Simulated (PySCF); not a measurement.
A ladder of Hamiltonians for At⁶⁷⁺ (astatine, charge +67)

Occupied: 1s1/2, 2s1/2, 2p1/2, 2p3/2, 3s1/2, 3p1/2, 3p3/2. Hartree-Fock calculated with PySCF 2.14 in an even-tempered Gaussian basis (19 s from 10 bohr⁻², ratio 2.3; 17 p from 12 bohr⁻², ratio 2.3), Gaussian nucleus throughout. NR is non-relativistic, sf-X2C the spin-free one-electron X2C Hamiltonian, X2C adds the bare one-electron spin-orbit term, X2C-SNSO screens it by Boettger's factors, DC is four-component Dirac-Coulomb, and the Gaunt and Breit terms are added at first order (total energies over the DC spinors, levels after relaxing the spinors in that mean field). QED terms are absent. Levels marked empty are virtual spinors of this ion; the basis has s and p functions only, so 3d, which can lie below the n = 4 levels, is absent.

```
Hamiltonian  E (hartree)  E − E(DC) (hartree)  CPU seconds
         NR  -16187.6705            1577.8774         0.39
     sf-X2C  -17708.3779              57.1700         0.34
        X2C  -17757.6302               7.9177          0.3
   X2C-SNSO  -17755.0862              10.4617         0.31
         DC  -17765.5479               0.0000           16
   DC+Gaunt  -17738.8351              26.7128           29
   DC+Breit  -17741.3858              24.1621           84
```

```
   level (eV)        NR     sf-X2C        X2C   X2C-SNSO         DC   DC+Gaunt   DC+Breit
        1s1/2  -91142.0  -101778.8  -101731.8  -101734.2  -101879.4  -101477.9  -101507.6
        2s1/2  -19907.6   -22941.9   -22928.0   -22928.7   -22951.1   -22903.7   -22907.7
        2p1/2  -19416.7   -20350.1   -22333.2   -22274.5   -22291.0   -22214.5   -22221.5
        2p3/2  -19416.7   -20350.1   -19610.9   -19627.2   -19643.4   -19594.4   -19601.4
        3s1/2   -8079.5    -9004.8    -9000.7    -9000.9    -9006.5    -8994.9    -8996.2
        3p1/2   -7867.0    -8232.1    -8747.6    -8732.6    -8737.0    -8718.0    -8720.2
        3p3/2   -7867.0    -8232.1    -8035.0    -8039.4    -8043.1    -8030.6    -8032.9
4s1/2 (empty)   -4241.1    -4613.6    -4612.6    -4612.6    -4614.6    -4610.1    -4610.7
4p1/2 (empty)   -4157.1    -4320.4    -4514.2    -4508.6    -4510.2    -4503.0    -4504.0
4p3/2 (empty)   -4157.1    -4320.4    -4245.8    -4247.5    -4248.7    -4243.9    -4244.9
```

```
interval (eV)    X2C  X2C-SNSO     DC  DC+Gaunt  DC+Breit
2p3/2 − 2p1/2   2722      2647   2648      2620      2620
3p3/2 − 3p1/2  712.6     693.2  693.9     687.4     687.3
4p3/2 − 4p1/2  268.4     261.1  261.5     259.1     259.1
```

Weight of the small component: 1s1/2 0.106, 2s1/2 0.0251, 2p1/2 0.0250, 2p3/2 0.0219, 3s1/2 0.00957, 3p1/2 0.00945, 3p3/2 0.00864, 4s1/2 0.00474, 4p1/2 0.00470, 4p3/2 0.00437.

Koopmans' value for the highest occupied level at DC+Breit: 8032.9 eV, against an ionisation energy of 8030 ± 40 eV (theoretical estimate listed by NIST; NIST Atomic Spectra Database, ionization energies); the former lacks relaxation, correlation, QED and recoil.

The whole ladder took 130 s of wall time on 1 thread of Intel(R) Xeon(R) 6975P-C (shared host), launched as `OMP_NUM_THREADS=1 python relrun2.py TASK.json OUT` (a driver that calls PySCF for each Hamiltonian).
